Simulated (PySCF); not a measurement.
## Field gradients at the hydrogen positions

Species: C5H8F2O.
Geometry (GFN2-xTB, Å), atoms numbered from 1 in this order:
```xyz
16
C5H8F2O angstrom
F      2.9423   -0.4639    0.8510
C      2.3472    0.4174   -0.0235
O      1.2894   -0.1663   -0.6662
C      0.1556   -0.3871    0.1498
C     -1.0047   -1.0948   -0.5649
C     -1.9739   -0.0490    0.0117
C     -0.7700    0.8216    0.3867
F     -0.7689    1.3252    1.6631
H      3.0980    0.6746   -0.7781
H      2.0631    1.2935    0.5813
H      0.4411   -0.8650    1.0921
H     -1.1756   -2.1301   -0.2861
H     -0.8915   -1.0196   -1.6428
H     -2.4929   -0.3992    0.9006
H     -2.6877    0.3932   -0.6773
H     -0.5792    1.6584   -0.2906
```

Level: B3LYP/pcJ-1 (PySCF, non-relativistic); Q(2H) = 0.00286 b; rigid geometry, the same for H and D, with no vibrational averaging.

Question: Rank these positions by the coupling χzz of a deuteron there, largest first.
A. H10 (methylene hydrogen)
B. H11 (methine hydrogen)
C. H15 (methylene hydrogen)

Answer: C (205 kHz), B (185 kHz), A (175 kHz).

Q: What are Vzz, η and χzz (234.96 MHz × Q × Vzz) at all hydrogens?

A: 
```tsv
atom	bonded to	bond length (Å)	Vzz (au)	η	χzz (kHz)
H9	C2	1.095	0.2737	0.04	184
H10	C2	1.102	0.2600	0.05	175
H11	C4	1.094	0.2753	0.09	185
H12	C5	1.086	0.3053	0.01	205
H13	C5	1.086	0.3016	0.02	203
H14	C6	1.087	0.3007	0.02	202
H15	C6	1.086	0.3049	0.01	205
H16	C7	1.093	0.2808	0.08	189
```

Q: How does χzz go with the bond length over the 8 C–H bonds?

A: A straight-line fit has a slope of -19.9 kHz for each 0.01 Å, with a correlation coefficient of -0.99, over lengths from 1.086 to 1.102 Å. The longer bonds have the smaller couplings here.

One conformer (not necessarily the lowest) at the GFN2-xTB geometry, without solvent, vibrations or thermal averaging. GFN2-xTB bond lengths can be off by several hundredths of an ångström, more for odd bonds, and the gradients follow them. The basis is small and wasn't made for field gradients, so the couplings can be 20 % off.

These values come from a run that also computed spin–spin couplings. On one thread, Intel Xeon at 2.50 GHz (x86_64), shared host with 64 logical CPUs at a one-minute load of 62, this took 5.3 min wall, 3.2 min CPU and 1.2 GiB of memory at its peak.
